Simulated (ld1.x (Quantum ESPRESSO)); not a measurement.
## Building the ultrasoft potential for iron (PBEsol, fully relativistic).

- Element: iron
- Generator: ld1.x (Quantum ESPRESSO) 7.5
- Type: ultrasoft
- Functional: PBEsol
- Relativity: fully relativistic
- Frozen core: [Ar]
- Valence charge: 8
- Reference configuration: 3d6 4s1 4p1
- Partial waves: 4s (bound): rcut 1.70, rcutus 2.35 bohr; 4s channel at 3.45 Ry: rcut 1.70, rcutus 2.35 bohr; 4p (bound): rcut 2.10, rcutus 2.95 bohr; 4p channel at 0.55 Ry: rcut 2.10, rcutus 2.95 bohr; 3d (bound): rcut 0.65, rcutus 0.90 bohr; 3d channel at 0.05 Ry: rcut 0.65, rcutus 0.90 bohr
- Local potential: all-electron potential smoothed inside 1.35 bohr (lloc = -2)
- Core correction: a·sin(br)/r model core inside 0.55 bohr
- Augmentation charge: built from norm-conserving waves at rcut, not smoothed further

Open shells are filled in proportion to 2j + 1 (rel_dist='average').

(1) Estimate the cutoffs (Ry, on a coarse ladder) from which the occupation-weighted sum of valence levels, in a spherical-Bessel basis at the reference potential, stays within 10 and 1 mRy of its value at 400 Ry.

(2) Does the potential have ghost states?

(3) Is the overlap operator S = 1 + Σ q|β⟩⟨β| positive definite (Bessel basis up to 400 Ry)?

(4) Which valence shell sets the plane-wave cutoff?

(5) Tests: 3d6 4s2 4p0; 3d6 4s1 4p0; 3d6 4s0 4p0; 3d5 4s0 4p0; 3d6 4s0 4p1; 3d7 4s0 4p0; 3d4 4s0 4p0. Which has the largest error in its energy relative to the reference configuration, and how large is it?

Results:

(1) 140 Ry and 230 Ry.

(2) No extra level below or beside the all-electron valence levels (s, p1/2, p3/2, d3/2, d5/2, f tested).

(3) Yes: its lowest eigenvalue is 0.54 (p3/2 channel).

(4) 3d: its level needs 180 Ry to come within 1 mRy, against 6 Ry for 4s.

(5) 3d4 4s0 4p0, with -1326 meV (all-electron minus pseudo) on +107.96 eV.

Run time: the calculation behind this took 2.6 s (wall time) on one thread (processor not recorded).
